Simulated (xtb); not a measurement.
C$_{3}$H$_{12}$AlN, charge +1, doublet, geometry from GFN2-xTB (such geometries of metal compounds can be far from the true shape) (a state made from the parent by changing its charge; the spin is typed, not shown lowest). Base run: GFN2-xTB in xtb 6.7.1.

Geometry (Å):
```xyz
17

Al     0.7125     1.0902     0.9164
H      2.2597     0.8257     0.6926
H      0.1842     2.4742     0.3310
H      0.2013     0.7533     2.3790
C      0.2607     0.0059    -1.5766
N     -0.1641    -0.3063    -0.2135
C     -1.5960    -0.0594    -0.0555
C      0.1927    -1.6719     0.1635
H     -0.3018    -0.5690    -2.3166
H      1.3246    -0.2110    -1.6933
H      0.1007     1.0730    -1.7727
H     -1.9095    -0.3247     0.9563
H     -2.1866    -0.6353    -0.7724
H     -1.8016     1.0062    -0.2142
H     -0.3045    -2.4062    -0.4750
H      1.2727    -1.8070     0.0777
H     -0.0972    -1.8552     1.2000
```
Charge +1, spin multiplicity 2.
All else is at xtb's defaults.
Base energy -16.08199 Eh.

Variants of this job, named by their change:

```tsv
change	ΔE vs base (mEh)	G_solv (kcal/mol)	SCF cycles
base	0.000	-	17
alpb = toluene	-69.180	-43.52	17
alpb = thf	-74.833	-47.74	20
gbsa = methanol	-80.150	-51.19	21
acc = 0.0001	0.000	-	25
acc = 0.1	0.000	-	18
etemp = 5000	-26.837	-	12
```

ALPB and GBSA are two models with their own fitted parameters for each solvent, which aren't always the measured dielectric constant.
